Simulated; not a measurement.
C6H18MoN3O⁺, that is MoO(NMe2)3 with one electron fewer. Charge 1, multiplicity 1. Geometry r2SCAN-D4/def2-SVP, that of the neutral doublet.

```xyz
29

Mo    0.7589    0.1976    0.3264
O     2.2476    0.8244    0.8877
N    -0.4691   -0.3297    1.7596
C    -1.9087   -0.3954    1.6244
C     0.0034   -0.7962    3.0484
H    -2.2817   -1.4359    1.7156
H    -2.2254   -0.0051    0.6444
H    -2.4153    0.2036    2.4097
H     1.0990   -0.7140    3.1147
H    -0.4306   -0.1958    3.8735
H    -0.2748   -1.8547    3.2292
N     0.9587   -1.2237   -1.0074
C    -0.0258   -1.5581   -2.0143
C     2.0977   -2.1208   -1.0065
H     0.4150   -1.5368   -3.0329
H    -0.8630   -0.8429   -1.9927
H    -0.4402   -2.5752   -1.8595
H     2.8293   -1.8210   -0.2405
H     1.7949   -3.1685   -0.8029
H     2.6141   -2.1115   -1.9877
N    -0.2194    1.5981   -0.6273
C     0.1490    1.9987   -1.9726
C    -0.8958    2.6634    0.0902
H    -0.7497    2.2704   -2.5626
H     0.6646    1.1790   -2.4952
H     0.8226    2.8805   -1.9742
H    -1.1647    2.3375    1.1063
H    -0.2637    3.5710    0.1793
H    -1.8271    2.9611   -0.4328
```

In the def2 sets Mo takes a core potential; there is no spin–orbit coupling. LC-ωPBE has ω = 0.4 bohr⁻¹. Single mean-field runs in def2-TZVP are fitted with def2-universal-jkfit.

Q: Estimate the orbital energies around the gap (eV) with PBE-D4/def2-TZVP, PBE0-D4/def2-TZVP, LC-ωPBE/def2-TZVP.

A: 
```tsv
orbital	PBE-D4/def2-TZVP	PBE0-D4/def2-TZVP	LC-ωPBE/def2-TZVP
HOMO−5	-12.53	-14.10	-17.04
HOMO−4	-12.27	-13.73	-16.50
HOMO−3	-12.09	-13.56	-16.43
HOMO−2	-10.66	-11.99	-14.74
HOMO−1	-9.92	-11.10	-13.66
HOMO	-9.63	-10.87	-13.49
LUMO	-8.38	-7.76	-5.71
LUMO+1	-6.59	-6.03	-4.14
LUMO+2	-5.71	-5.00	-2.96
LUMO+3	-5.59	-4.82	-2.74
LUMO+4	-5.26	-4.55	-2.53
LUMO+5	-4.10	-3.35	-1.38
```

Wall-clock times with 29 atoms in the input: PBE-D4/def2-TZVP single point, 3 s; PBE0-D4/def2-TZVP single point, 3.5 s; LC-wPBE/def2-TZVP single point, 4.1 s. They ran on one NVIDIA H100 GPU, with 2 threads of AMD EPYC 7R13. Launch command: `dft run in.yaml --threads 2 --pin off --events-out ev --progress --plain --max-ram 32768MiB --backend cuda --devices 0, --max-vram 18GiB`. Each time covers all that its run computed. The hosts and some GPUs were shared, so the times are rough. The program was a development build.
